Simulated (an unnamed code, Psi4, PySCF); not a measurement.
Species: CH4BO3, net charge 0, doublet state. SMILES: OB(O)O[CH2]
Coordinates optimised at B3LYP-D3(BJ)/def2-TZVP (unnamed code):
```
B
O 1 1.3689
H 2 0.9595 1 115.91
O 1 1.3709 2 115.19 3 179.88
C 4 1.3572 1 123.69 2 178.85
O 1 1.3727 2 125.90 3 -0.01
H 6 0.9596 1 116.25 2 -0.01
H 5 1.0771 4 115.07 1 174.91
H 5 1.0790 8 124.25 4 167.07
```
Charge 0, spin multiplicity 2.

Wanted: atomisation energy, in kcal/mol. Conventions: frozen cores in correlated levels; UHF or UKS for open shells; 6-311+G** with 5d; 6-31G* and kin with 6d, 5d where marked; no dispersion term unless named; non-relativistic; no spin-orbit coupling; atomisation electronic, to ground-state atoms. CBS marks a two-point X^-3 extrapolation of the correlation energy; Hartree-Fock from the larger set. First-principles rows: single points at B3LYP-D3(BJ) geometries (unnamed code).

Coupled cluster (unnamed code) is a level with limits of its own, used here on species with T1 under 0.025 (0.045 for open shells) and stable references: CCSD(T)/CBS(cc-pVTZ,cc-pVQZ).

Value to compare with, CCSD(T)/CBS(cc-pVTZ,cc-pVQZ) (unnamed code): 904.6 kcal/mol.

```
level                           program  atomisation energy (kcal/mol)  difference
-----------------------  --------------  -----------------------------  ----------
PBE/6-311+G**                   unnamed                          920.4        15.8
BP86/6-31G* (5d)                  PySCF                          926.1        21.5
M06-2X/6-31G* (5d)                PySCF                          902.5        -2.1
wB97X-D/6-31G*                     Psi4                          895.3        -9.3
MP2/STO-3G                      unnamed                          789.0      -115.6
B3PW91/6-31G* (5d)                PySCF                          893.1       -11.5
B3LYP-D3(BJ)/def2-TZVPD  unnamed + dftd3                          904.2        -0.4
```

Among the 6 habitual levels, MP2/STO-3G lies farthest from CCSD(T)/CBS(cc-pVTZ,cc-pVQZ) (unnamed code) (-115.6 kcal/mol) and M06-2X/6-31G* (5d) nearest (-2.1); 2 of 6 lie above it, and their mean absolute difference is 29.3 kcal/mol, the median 13.7. One case shows no general order.

The levels are drawn from those run, B3LYP/6-31G* more often than the rest, none by its result; left out are runs that failed, that the program found above a lower state of the same kind, or whose <S^2> lies over 0.5 above the pure value.
